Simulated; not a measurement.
Input:
A basis named .json is the Basis Set Exchange file of that set.

Input:
```yaml
crystal:
  periodic: [false, false, false]
  atoms:
    - {symbol: Zn, position_ang: [-0.00000000, -0.00000000, -0.72285354]}
    - {symbol: S, position_ang: [0.00000000, 0.00000000, 1.35535039]}
basis:
  gaussian:
    orbitals: def2-QZVPPD.json
    fitting: {mean_field: def2-universal-jkfit, correlation: def2-QZVPPD-RIFIT.json}
total_charge: 1
magnetization: {spin_polarized: true, initial_magnetization: 1}
correlation: {method: mp2, electrons: outside_noble_gas}
```

### Question
What final total energy does it print?

### Answer
-2175.75514 Eh (RI-MP2/def2-QZVPPD). The basis has 179 functions.

This state (charge 1, doublet) is run at the relaxed geometry of the species with charge 0 and multiplicity 1.
